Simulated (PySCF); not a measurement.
Can point charges reproduce the dipole moment of `N#C[C@H]1C[Si@H](C2CC2)C1`?

Coordinates (GFN2-xTB, Å) and charges (e) from the PBE0/pcSseg-1 density (PySCF):

```csv
atom,x,y,z,Mulliken,IAO,Hirshfeld,ESP-fitted
N1,-4.413,0.055,-0.276,-0.2537,-0.2640,-0.2408,-0.4476
C2,-3.296,0.297,-0.335,+0.1291,+0.1414,+0.0835,+0.2390
C3,-1.888,0.564,-0.381,-0.3002,-0.1396,-0.0037,+0.1565
C4,-1.274,0.680,1.039,-0.4545,-0.5464,-0.1593,-0.3792
Si5,-0.035,-0.732,0.660,+0.9123,+0.9072,+0.3872,+0.4727
C6,1.770,-0.228,0.506,-0.5556,-0.4239,-0.1340,-0.2945
C7,2.216,0.755,-0.543,-0.1990,-0.2802,-0.0848,-0.2724
C8,2.587,-0.683,-0.673,-0.2108,-0.2778,-0.0844,-0.3059
C9,-1.082,-0.636,-0.943,-0.4691,-0.5444,-0.1566,-0.3110
H10,-1.727,1.473,-0.967,+0.1658,+0.1722,+0.0618,+0.0609
H11,-2.003,0.457,1.816,+0.1587,+0.1613,+0.0414,+0.1301
H12,-0.874,1.670,1.244,+0.1488,+0.1544,+0.0415,+0.0885
H13,-0.183,-1.963,1.443,-0.0619,-0.1201,-0.0742,-0.1042
H14,2.309,-0.177,1.445,+0.1470,+0.1564,+0.0463,+0.1719
H15,1.479,1.154,-1.223,+0.1311,+0.1399,+0.0445,+0.1466
H16,2.987,1.465,-0.282,+0.1342,+0.1536,+0.0512,+0.1497
H17,2.098,-1.270,-1.435,+0.1326,+0.1441,+0.0458,+0.1402
H18,3.615,-0.968,-0.504,+0.1349,+0.1531,+0.0511,+0.1623
H19,-1.716,-1.501,-1.128,+0.1618,+0.1637,+0.0434,+0.1088
H20,-0.577,-0.401,-1.877,+0.1484,+0.1492,+0.0404,+0.0876
```

Task: What dipole does each set of charges give (1 e·Å = 4.803 D), and what does the density give?

Result: The full density gives (5.09, 0.59, 0.02) D, 5.12 D in size; dipole vectors point from the negative to the positive end.

```
    scheme    μx     μy     μz  size (D)  share of the full size (%)  angle to the full dipole (°)
  Mulliken  4.61  -1.42   0.96      4.92                          96                            26
       IAO  4.36  -0.59   0.74      4.46                          87                            17
 Hirshfeld  3.87  -0.02   0.26      3.88                          76                             8
ESP-fitted  5.09   0.60  -0.03      5.12                         100                             1
```

Task: Which set comes closest?

Result: Length of the difference vector: ESP-fitted 0.05 D, Hirshfeld 1.39 D, IAO 1.57 D, Mulliken 2.28 D. Closest: ESP-fitted. The schemes that divide the density aren't constrained to reproduce the dipole.

Task: What is left for the Hirshfeld atoms' own dipoles?

Result: The shares of the density sum to the whole, so what Σ q r misses lies in dipoles about the nuclei. The atomic dipoles sum to (5.09, 0.59, 0.02) − (3.87, -0.02, 0.26) = (1.22, 0.61, -0.24) D, 1.39 D in size.

Task: With the origin at the mean of the coordinates, (0.000, 0.001, -0.121) Å, which are the largest single terms, by size, of the Hirshfeld dipole along the direction of the full one?

Result: N1 +5.06, C2 -1.30, C6 -1.12, C8 -1.01, C7 -0.93 D; all 20 atoms together +3.84 D. The single terms depend on the origin, their sum doesn't.

Task: Give the size of the full dipole in other units.

Result: 5.12 D = 2.016 au = 1.067 e·Å = 17.09 × 10⁻³⁰ C·m.

The structure is a single GFN2-xTB conformer in the gas phase; no vibrational or solvent corrections.

The values belong to the conformer `[N:1]#[C:2][C@H:3]1[CH2:4][Si@H:5]([CH:6]2[CH2:7][CH2:8]2)[CH2:9]1`: C4–Si5–C6–C7 -61°.

Time and hardware: the PBE0/pcSseg-1 NMR shielding run behind this (20 atoms in its input) needed 52 s of wall time on one thread of Arm Neoverse V1, with a peak memory of 1 GiB. The host was shared, so the time is rough.
